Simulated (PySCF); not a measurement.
**¹⁷O chemical shifts**

Level of theory: geometry: GFN2-xTB, shielding tensors at PBE0/pcSseg-1 (GIAO), in PySCF 2.14 (no solvent model, one conformer, rapidly exchanging positions averaged, non-relativistic Hamiltonian).

Shieldings were converted by a linear fit to measured shifts: ¹⁷O: δ = 266.70 − 0.911σ (rms 10.7 ppm, 155 shifts, 12.2 ppm with the 3 outliers that the fit left out vs liquid water, solution or neat liquid). Occasional misses reach two or three times the rms, and more in compound classes unlike the fitted ones.

(1) Give the ¹⁷O shifts of `CC[C@](F)([SiH2]F)C(=O)OC`, `CC[C@@H](OC)[Si@@H](N)O[SiH3]`, `CS/C(C)=C(/C)[SiH2]OC=O`, `O=C1C=C(Cl)C(=O)C=C1F`.

(2) Order these by ¹⁷O shift, lowest first.
A. CO[Si@@H]1CC[C@@H]1[C@@H](C)F
B. C[SiH2][C@H](CF)OC1CC1
C. CC/C(=C/[SiH2]CF)OC

Results:

(1) 
```
                                                             compound                 environment  δ (ppm)
 [CH3:1][CH2:2][C@:3]([F:4])([SiH2:5][F:6])[C:7](=[O:8])[O:9][CH3:10]   O8: ester carbonyl oxygen    348.7
 [CH3:1][CH2:2][C@:3]([F:4])([SiH2:5][F:6])[C:7](=[O:8])[O:9][CH3:10]     O9: ester alkoxy oxygen    143.0
  [CH3:1][CH2:2][C@@H:3]([O:4][CH3:5])[Si@@H:6]([NH2:7])[O:8][SiH3:9]   O8: oxygen bonded to 2 Si     -6.5
  [CH3:1][CH2:2][C@@H:3]([O:4][CH3:5])[Si@@H:6]([NH2:7])[O:8][SiH3:9]            O4: ether oxygen    -23.1
[CH3:1][S:2]/[C:3]([CH3:4])=[C:5](/[CH3:6])[SiH2:7][O:8][CH:9]=[O:10]        O10: carbonyl oxygen    384.6
[CH3:1][S:2]/[C:3]([CH3:4])=[C:5](/[CH3:6])[SiH2:7][O:8][CH:9]=[O:10]  O8: oxygen bonded to C, Si    147.1
     [O:1]=[C:2]1[CH:3]=[C:4]([Cl:5])[C:6](=[O:7])[CH:8]=[C:9]1[F:10]           O7: ketone oxygen    634.1
     [O:1]=[C:2]1[CH:3]=[C:4]([Cl:5])[C:6](=[O:7])[CH:8]=[C:9]1[F:10]           O1: ketone oxygen    629.3
```

(2) A (-22.4 ppm, oxygen bonded to C, Si), B (24.6 ppm, ether oxygen), C (75.7 ppm, ether oxygen).

Cost: 7 timed runs behind this (PBE0/pcSseg-1 NMR shielding; inputs of 12 to 24 atoms) took 23 s to 2.3 min of wall time each (median 88 s), on one thread of various Arm Neoverse and Intel Xeon processors. The hosts were shared, so the times are rough.
